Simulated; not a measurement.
Two isomers of C4H9Al: A = `CC/C=[CH]/[AlH2]`, B = `C=[C](C)[AlH][CH3]`.

Gas-phase electronic energies from the program, PBE0-D4/def2-TZVP geometries. CBS: MP2 limit from def2 TZ/QZ plus the TZ coupled-cluster correction, frozen cores. Functionals use def2-TZVPP. B3LYP here is the variant with VWN-RPA as its local correlation; programs differ in this. Each species was taken in one conformer, which may not be the lowest.

(1) Which isomer does CCSD(T)/CBS put lower? Give the gap. (Estimate.)

(2) Give E(B) − E(A) in kcal/mol with PBE0-D4, PBE-D4, r2SCAN-D4, HF/def2-TZVPP, B3LYP-D4, CCSD(T)/def2-TZVPP, MP2/def2-TZVPP. (Best estimate.)

Largest T1 diagnostic: 0.010.

Results:

(1) The program gave: B, by 8.2 kcal/mol.

(2) Computed: PBE0-D4 -8.3, PBE-D4 -8.9, r2SCAN-D4 -9.1, HF/def2-TZVPP -5.4, B3LYP-D4 -8.4, CCSD(T)/def2-TZVPP -7.8, MP2/def2-TZVPP -8.2. None reverses the order clearly.

In def2-TZVPP, CCSD(T) changes the Hartree–Fock value by −2.4 kcal/mol (the triples alone add −0.3 kcal/mol) and MP2 changes it by −2.8 kcal/mol.

Wall times of runs on species here (14 atoms): PBE0-D4/def2-TZVPP single point (2 runs), 2.6 to 3.4 s each; CCSD(T)/def2-TZVPP single point (2 runs), 2.8 to 3.8 min each. They ran on 4 threads of Arm Neoverse V1 or Arm Neoverse V2. The hosts were shared, so the times are rough. The program was a development build.
